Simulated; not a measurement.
Values are calculated unless marked as measured or tabulated.
The dubnium ion Db2+, 103 electrons, occupied as [Rn] 5f14 6d2 7s1. Code: a radial shooting solver on a logarithmic mesh with Libxc functionals. Model: scalar-relativistic Kohn-Sham, PBE, spin-polarised, spherical densities, finite nucleus; open shells are filled with parallel spins first (spin-orbit coupling, left out, can overturn this in heavy ions); Fermi nuclear charge, rms radius 5.96 fm (estimated from 0.836 A^(1/3) + 0.57 fm).

Radial electron density D(r) = 4 pi r^2 rho(r):

r (bohr),D(r) (e/bohr),spin D(r)
0.0006531,28.34,0.00101
0.0007603,33.83,0.00119
0.0008922,40.55,0.00142
0.001039,47.91,0.00165
0.001219,56.75,0.00193
0.001419,66.20,0.00221
0.001665,77.22,0.00252
0.001939,88.59,0.00282
0.002257,100.6,0.00309
0.002648,113.6,0.00334
0.003083,125.8,0.00349
0.003618,137.7,0.00353
0.004212,147.5,0.00342
0.004943,155.1,0.00309
0.005754,159.2,0.00255
0.006753,159.6,0.00177
0.007861,156.4,0.000863
0.009152,150.5,-0.0000788
0.01074,143.2,-0.000903
0.0125,137.9,-0.00127
0.01467,137.2,-0.000893
0.01708,143.7,0.000412
0.02004,158.8,0.00288
0.02334,178.9,0.00614
0.02738,200.2,0.0102
0.03188,213.3,0.0146
0.03711,213.8,0.0197
0.04355,200.5,0.0268
0.0507,182.3,0.0363
0.0595,170.6,0.0483
0.06927,176.0,0.0568
0.08129,195.7,0.0540
0.09463,211.3,0.0342
0.111,205.5,0.00183
0.1293,178.1,-0.0177
0.1505,149.1,-0.00338
0.1766,140.6,0.0454
0.2056,153.3,0.0847
0.2413,161.6,0.0754
0.2809,143.3,0.0309
0.3296,103.8,0.0149
0.3837,72.39,0.0680
0.4503,60.75,0.148
0.5243,61.62,0.165
0.6103,59.67,0.105
0.7162,49.95,0.0290
0.8338,38.20,0.0318
0.9785,27.88,0.168
1.139,20.52,0.434
1.337,14.26,0.825
1.556,9.364,1.21
1.826,5.565,1.49
2.126,3.279,1.52
2.475,1.938,1.32
2.904,1.094,0.932
3.381,0.5796,0.546
3.968,0.2500,0.245
4.619,0.09015,0.0897
5.421,0.02286,0.0228
6.311,0.004387,0.00439
7.405,0.0005064,0.000506

D(r) has 5 maxima, at r = 0.00633, 0.0345, 0.0993, 0.236, 0.546 bohr, and minima at 0.0138, 0.0614, 0.171, 0.465 bohr, inside which lie 1.79, 10.66, 30.32, 63.03 electrons.

Time and hardware: the run behind this took 0.36 s of wall time on one thread (processor not recorded).
